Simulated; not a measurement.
Reaction (cleavage of the Si–B bond): `O=CSB[SiH3]` + `OCS[SiH3]` → `[SiH3]OCS[SiH3]` + `BSC=O`

Isolated molecules relaxed with PBE0-D4/def2-TZVP; ΔE leaves out vibrations. CCSD(T)/CBS adds triple-zeta CCSD(T) − MP2 to the extrapolated MP2 energy (def2 sets, frozen cores). Functionals use def2-TZVPP. B3LYP here is the variant with VWN-RPA as its local correlation; programs differ in this. Each species was taken in one conformer, which may not be the lowest.

`O=CSB[SiH3]`:

Cartesian coordinates in Å:
```
O 2.817 0.201 -1.720
C 1.814 0.170 -1.085
S 1.302 1.536 -0.028
B -0.226 0.998 0.677
Si -1.292 -0.696 0.467
H 1.106 -0.677 -1.074
H -0.687 1.821 1.412
H -2.642 -0.315 -0.031
H -1.446 -1.296 1.821
H -0.746 -1.742 -0.439
```

`OCS[SiH3]`:

Cartesian coordinates in Å:
```
O -1.698 -0.563 -1.090
C -1.309 -0.502 0.242
S -0.537 1.089 0.742
Si 1.472 0.658 0.199
H -0.920 -0.476 -1.648
H -2.215 -0.580 0.842
H -0.632 -1.316 0.524
H 2.257 1.899 0.398
H 1.553 0.241 -1.231
H 2.030 -0.449 1.021
```

`[SiH3]OCS[SiH3]`:

Z-matrix (Å, degrees):
```
Si
O 1 1.651
H 1 1.489 2 110.0
H 1 1.479 2 106.0 3 120.1
H 1 1.488 2 110.8 3 -119.9
C 2 1.398 1 122.8 3 55.0
S 6 1.813 2 111.4 1 -166.8
H 6 1.096 2 111.1 1 -45.5
H 6 1.095 2 111.3 1 76.0
Si 7 2.135 6 98.0 2 58.8
H 10 1.488 7 108.9 6 44.5
H 10 1.483 7 113.1 6 -76.9
H 10 1.484 7 105.8 6 163.4
```

`BSC=O`:

Z-matrix (Å, degrees):
```
B
S 1 1.767
H 1 1.189 2 117.6
H 1 1.194 2 119.6 3 -180.0
C 2 1.805 1 100.5 3 -180.0
O 5 1.187 2 123.0 1 180.0
H 5 1.106 2 112.2 1 -0.0
```

```json
{"level": "PBE-D4", "ΔE (kJ/mol)": "-76.0", "difference from CCSD(T)/CBS": "24.0"}
{"level": "r2SCAN-D4", "ΔE (kJ/mol)": "-92.5", "difference from CCSD(T)/CBS": "7.5"}
{"level": "PBE0-D4", "ΔE (kJ/mol)": "-84.1", "difference from CCSD(T)/CBS": "15.9"}
{"level": "B3LYP-D4", "ΔE (kJ/mol)": "-101.8", "difference from CCSD(T)/CBS": "-1.8"}
{"level": "ωB97X-V", "ΔE (kJ/mol)": "-100.2", "difference from CCSD(T)/CBS": "-0.2"}
{"level": "ωB97M-V", "ΔE (kJ/mol)": "-103.4", "difference from CCSD(T)/CBS": "-3.4"}
{"level": "B2PLYP", "ΔE (kJ/mol)": "-105.3", "difference from CCSD(T)/CBS": "-5.3"}
{"level": "PBE", "ΔE (kJ/mol)": "-75.0", "difference from CCSD(T)/CBS": "25.0"}
{"level": "r2SCAN", "ΔE (kJ/mol)": "-92.0", "difference from CCSD(T)/CBS": "8.0"}
{"level": "PBE0", "ΔE (kJ/mol)": "-83.1", "difference from CCSD(T)/CBS": "16.9"}
{"level": "B3LYP", "ΔE (kJ/mol)": "-100.4", "difference from CCSD(T)/CBS": "-0.4"}
{"level": "HF/def2-TZVPP", "ΔE (kJ/mol)": "-125.6", "difference from CCSD(T)/CBS": "-25.6"}
{"level": "MP2/def2-TZVPP", "ΔE (kJ/mol)": "-109.3", "difference from CCSD(T)/CBS": "-9.3"}
{"level": "SCS-MP2/def2-TZVPP", "ΔE (kJ/mol)": "-113.0", "difference from CCSD(T)/CBS": "-13.0"}
{"level": "CCSD/def2-TZVPP", "ΔE (kJ/mol)": "-104.6", "difference from CCSD(T)/CBS": "-4.6"}
{"level": "CCSD(T)/def2-TZVPP", "ΔE (kJ/mol)": "-100.9", "difference from CCSD(T)/CBS": "-0.9"}
{"level": "HF/def2-QZVPP", "ΔE (kJ/mol)": "-127.2", "difference from CCSD(T)/CBS": "-27.2"}
{"level": "MP2/def2-QZVPP", "ΔE (kJ/mol)": "-109.3", "difference from CCSD(T)/CBS": "-9.3"}
{"level": "SCS-MP2/def2-QZVPP", "ΔE (kJ/mol)": "-112.9", "difference from CCSD(T)/CBS": "-12.9"}
{"level": "HF/CBS(def2)", "ΔE (kJ/mol)": "-127.4", "difference from CCSD(T)/CBS": "-27.4"}
{"level": "MP2/CBS(def2)", "ΔE (kJ/mol)": "-108.4", "difference from CCSD(T)/CBS": "-8.4"}
{"level": "CCSD/CBS(def2)", "ΔE (kJ/mol)": "-103.7", "difference from CCSD(T)/CBS": "-3.7"}
{"level": "CCSD(T)/CBS", "ΔE (kJ/mol)": "-100.0", "difference from CCSD(T)/CBS": "0"}
```

Largest T1 diagnostic among the species: 0.018.

In def2-TZVPP, CCSD(T) changes the Hartree–Fock value by +24.7 kJ/mol (the triples alone add +3.7 kJ/mol) and MP2 changes it by +16.3 kJ/mol. From PBE to PBE0 (25 % exact exchange), in def2-TZVPP and without D4, ΔE moves by −8.1 kJ/mol.

CCSD(T)/CBS has its own doubt, a few kJ/mol and more with outer-core shells, so smaller differences from it don't rank the levels.

Wall times of runs on species here (7 to 13 atoms): PBE-D4/def2-TZVPP single point (4 runs), 1.3 to 3.7 s each; B3LYP-D4/def2-TZVPP single point (4 runs), 2.3 to 6.5 s each; wB97X-V/def2-TZVPP single point (4 runs), 3.5 to 12 s each; wB97M-V/def2-TZVPP single point (4 runs), 4.7 to 17 s each; PBE0-D4/def2-TZVP relaxation (4 runs), 16 to 80 s each; PBE0-D4/def2-TZVP vibrational analysis (3 runs), 78 s to 3 min each. They ran on 2 to 4 threads of AMD EPYC 9R45 or Arm Neoverse V1 (where recorded). Some hosts were shared, so the times are rough. The program was a development build.
